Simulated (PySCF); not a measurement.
Order these species by their calculated properties.

Each SMILES stands for a single optimised conformer of the isolated species, non-relativistic unless stated. Electronic properties by PySCF.

The conformers computed, where there is a choice (atom-mapped SMILES and torsion angles):
- `[CH3:1][C:2]([CH:3]=[O:4])[O:5][C:6]([CH3:7])=[O:8]`: C1–C2–C3–O4 1°, C1–C2–O5–C6 -177°, C2–O5–C6–C7 -178°
- `[CH3:1][CH:2][CH2:3][O:4][SiH2:5][F:6]`: C1–C2–C3–O4 -85°, C2–C3–O4–Si5 179°, C3–O4–Si5–F6 -177°
- `[CH3:1][CH2:2][C@H:3]1[CH:4][O:5][C:6](=[O:7])[O:8]1`: C1–C2–C3–C4 180°
- `[O:1]=[CH:2][O:3][CH2:4][C@@H:5]1[CH:6][CH2:7][O:8]1`: O1–C2–O3–C4 -2°, C2–O3–C4–C5 -90°, O3–C4–C5–C6 47°
- `[CH2:1][CH2:2][CH2:3][O:4][SiH2:5][F:6]`: C1–C2–C3–O4 -177°, C2–C3–O4–Si5 178°, C3–O4–Si5–F6 -179°
- `[CH2:1][CH+:2][c:3]1[cH:4][cH:5][n:6][cH:7][cH:8]1`: C1–C2–C3–C4 32°

The conformers of `O[C@@H]1CC[CH][C@@H](Cl)C1` [doublet state] aren't listed.

(1) Rank by smallest rotational constant, highest first (GFN2-xTB).
A. `C(=O)(C)O[C](C=O)C` [radical]
B. `C[CH]CO[SiH2]F` [radical]
C. `[C@@H]1(COC=O)[CH]CO1` [radical]
D. `O=C1O[C@H]([CH]O1)CC` [radical]

(2) Rank by isotropic g value, lowest first (unrestricted B3LYP/pcH-1, mean-field spin–orbit at GFN2-xTB geometries).
A. `CC[C@H]1[CH]OC(=O)O1` [radical]
B. `C[C](C=O)OC(C)=O` [radical]
C. `O[C@@H]1CC[CH][C@@H](Cl)C1` [radical]
D. `[CH2]CCO[SiH2]F` [radical]
E. `[CH2][CH+]C1=CC=NC=C1` [radical]

(3) By how much do the two ends of that ranking differ?

Answers

(1) C (1.426 GHz), D (1.209 GHz), B (1.112 GHz), A (1.009 GHz).

(2) D (2.00265), A (2.00306), E (2.00377), C (2.00468), B (2.00500).

(3) By 0.00235, between `C[C](C=O)OC(C)=O` [doublet state] and `[CH2]CCO[SiH2]F` [doublet state].

Time and hardware: 7 timed runs behind this (inputs of 14 to 18 atoms) took 41 to 99 s of wall time each (median 52 s), on one thread of various AMD EPYC and Arm Neoverse processors. The hosts were shared with other jobs.
